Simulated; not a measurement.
Program: an electronic-structure code. Geometries: PBE0-D4/def2-TZVP. ΔE: electronic, gas phase. CCSD(T)/CBS adds triple-zeta CCSD(T) − MP2 to the extrapolated MP2 energy (def2 sets, frozen cores). Functionals use def2-TZVPP. B3LYP here is the variant with VWN-RPA as its local correlation; programs differ in this. For Br, Ga, Se outer-core shells are correlated without core-valence functions, which leaves a few kJ/mol of doubt a bond. Scalar relativity is left out up to krypton. Each species was taken in one conformer, which may not be the lowest.

Reaction (redistribution): `[OH][Ga]([Br])[O][SiH3]` + `CC(=N)[SeH]` → `N=C([SiH3])[SeH]` + `C[O][Ga]([OH])[Br]`

`[OH][Ga]([Br])[O][SiH3]`:

Cartesian coordinates in Å:
```
O -0.795 2.514 1.354
Ga 0.223 1.166 0.840
Br 2.368 1.039 1.529
O -0.472 -0.065 -0.217
Si -0.009 -1.455 -0.952
H -1.685 2.456 0.996
H -0.736 -1.568 -2.242
H 1.456 -1.463 -1.212
H -0.349 -2.623 -0.096
```

`CC(=N)[SeH]`:

```xyz
9

C     0.266    0.566    0.838
C    -0.346    0.030   -0.413
N    -1.257    0.651   -1.020
Se    0.346   -1.669   -1.041
H     1.340    0.713    0.706
H     0.126   -0.134    1.665
H    -0.205    1.518    1.083
H    -1.589    0.179   -1.858
H     1.319   -1.855    0.040
```

`N=C([SiH3])[SeH]`:

Cartesian coordinates in Å:
```
N 0.053 -0.967 1.714
C 0.020 -0.701 0.478
Si -0.020 1.020 -0.309
Se 0.011 -2.210 -0.713
H 0.056 -0.117 2.279
H -0.011 2.010 0.799
H -1.248 1.165 -1.130
H 1.171 1.198 -1.178
H -0.032 -1.399 -1.939
```

`C[O][Ga]([OH])[Br]`:

Cartesian coordinates in Å:
```
C 0.130 1.481 -0.577
O 0.588 0.159 -0.407
Ga -0.261 -1.081 0.522
O 0.446 -2.697 0.639
Br -2.226 -0.635 1.556
H 0.879 2.179 -0.192
H -0.015 1.684 -1.643
H -0.817 1.677 -0.060
H 1.277 -2.766 0.162
```

Question: Is it downhill or uphill in electronic energy at CCSD(T)/CBS, and by how much? (An estimate is asked.)

Answer: the program gave: Uphill: ΔE = +191.3 kJ/mol.

Question: What do these levels give: B3LYP-D4, ωB97M-V, PBE0, HF/def2-TZVPP, MP2/def2-TZVPP, SCS-MP2/def2-TZVPP, CCSD/def2-TZVPP, CCSD(T)/def2-TZVPP, HF/def2-QZVPP, MP2/def2-QZVPP, HF/CBS(def2), MP2/CBS(def2)? (Estimate.)

Answer: the program gave: B3LYP-D4 184.6, ωB97M-V 188.6, PBE0 183.4, HF/def2-TZVPP 207.9, MP2/def2-TZVPP 199.5, SCS-MP2/def2-TZVPP 197.3, CCSD/def2-TZVPP 194.2, CCSD(T)/def2-TZVPP 191.0, HF/def2-QZVPP 208.8, MP2/def2-QZVPP 200.0, HF/CBS(def2) 209.0, MP2/CBS(def2) 199.8 kJ/mol.

Largest T1 diagnostic among the species: 0.012.

From PBE to PBE0 (25 % exact exchange), in def2-TZVPP and without D4, ΔE moves by +11.0 kJ/mol. In def2-TZVPP, CCSD(T) changes the Hartree–Fock value by −16.8 kJ/mol (the triples alone add −3.2 kJ/mol) and MP2 changes it by −8.3 kJ/mol.

Wall-clock times of runs on species here (9 atoms): PBE0-D4/def2-TZVPP single point (4 runs), 2.2 to 11 s each on 2 to 4 threads; B3LYP-D4/def2-TZVPP single point (4 runs), 3.2 to 17 s each on 2 to 4 threads; B97M-V/def2-TZVPP single point (3 runs), 7 to 21 s each on 2 to 4 threads; wB97M-V/def2-TZVPP single point (4 runs), 8 to 27 s each on 2 to 4 threads; CCSD(T)/def2-TZVPP single point (4 runs), 3.8 to 86 s each on 2 to 4 threads, plus one NVIDIA H100 GPU for 2 of the runs; PBE0-D4/def2-TZVP vibrational analysis (3 runs), 56 s to 9.2 min each on 2 to 4 threads, plus one NVIDIA H100 GPU for 2 of the runs. They ran on AMD EPYC 7R13 or Arm Neoverse V2 (where recorded). Some hosts and some GPUs were shared with other jobs. The program was a development build.
